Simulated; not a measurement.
All-electron atom: Cd IV in [Kr] 4d9. Method: Dirac Kohn-Sham, LDA (Slater exchange, Perdew-Wang correlation), spin-unpolarised, spherical densities, finite nucleus; open shells fill j = l - 1/2 first; Fermi nuclear charge, rms radius 4.6087 fm; computed with a radial shooting solver on a logarithmic mesh with Libxc functionals.

Radial electron density D(r) = 4 pi r^2 rho(r):

r (bohr),D(r) (e/bohr)
0.001547,2.904
0.001773,3.667
0.002015,4.554
0.002309,5.712
0.002624,7.043
0.002982,8.649
0.003417,10.70
0.003883,13.01
0.004449,15.90
0.005056,19.06
0.005793,22.92
0.006584,27.01
0.007483,31.50
0.008573,36.63
0.009744,41.65
0.01116,46.98
0.01269,51.73
0.01454,56.15
0.01652,59.41
0.01878,61.51
0.02151,62.26
0.02445,61.57
0.02801,59.60
0.03184,57.14
0.03648,54.72
0.04146,53.56
0.04712,54.28
0.05398,57.57
0.06135,62.78
0.07029,69.40
0.07989,74.91
0.09153,77.93
0.104,76.79
0.1182,71.76
0.1355,63.90
0.154,56.95
0.1764,53.08
0.2005,54.00
0.2297,58.43
0.261,62.42
0.2967,62.56
0.3399,56.38
0.3863,45.63
0.4426,32.81
0.503,23.39
0.5763,18.51
0.655,18.16
0.7444,19.55
0.8529,20.23
0.9694,18.85
1.111,15.46
1.262,11.52
1.446,7.580
1.644,4.668
1.868,2.635
2.14,1.296
2.432,0.5949
2.787,0.2258
3.167,0.07739
3.629,0.02031
4.124,0.004630

D(r) has 4 maxima, at r = 0.0215, 0.0945, 0.281, 0.833 bohr, and minima at 0.0425, 0.184, 0.619 bohr, inside which lie 2.05, 11.22, 29.01 electrons.

Time and hardware: the calculation behind this took 0.14 s of wall time on one thread of Arm Neoverse N1. The host was shared, so the time is rough.
